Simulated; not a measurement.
Values are calculated unless marked as measured or tabulated.
Fractional charge and spin in the 6p shell of americium: the spin-up occupation runs from 2 to 3 and the spin-down occupation from 2 to 3; the fullest corner is Am+, [Hg] 5f(up 3.5, down 3.5) 7s(up 0.5, down 0.5) 6p(up 3, down 3). Code: a radial shooting solver on a logarithmic mesh with Libxc functionals. Model: scalar-relativistic Kohn-Sham, PBE, spin-polarised, spherical densities, point nucleus. Energy (eV) minus the two flat planes that join the four corners (they meet along the diagonal where the two added fractions sum to one electron); zero is where a piecewise linear energy would lie.

down \ up,2,2.25,2.5,2.75,3
2,0.000,-1.057,-1.403,-1.047,0.000
2.25,-1.057,-1.356,-0.954,0.136,-0.978
2.5,-1.403,-0.954,0.182,-0.888,-1.294
2.75,-1.047,0.136,-0.888,-1.250,-0.963
3,0.000,-0.978,-1.294,-0.963,0.000

Corners above the fullest one (they belong to Am2+ and the next ion): (up 3, down 2) 34.237 eV, (up 2, down 3) 34.237 eV, (up 2, down 2) 80.009 eV. With half an added electron in each spin the energy lies 0.182 eV from the planes, and with half an added electron in spin up alone -1.403 eV. The planes are only a guide here: the flat-plane condition holds for ground states with one frontier orbital, while this shell lies below other occupied shells, so the corners above the fullest one are inner-hole states and not the ground states of those ions.

Run times: 15 timed runs behind this needed 0.51 to 0.52 s of wall time each (median 0.52 s), on one thread of Arm Neoverse N1. The hosts were shared, so the times are rough.
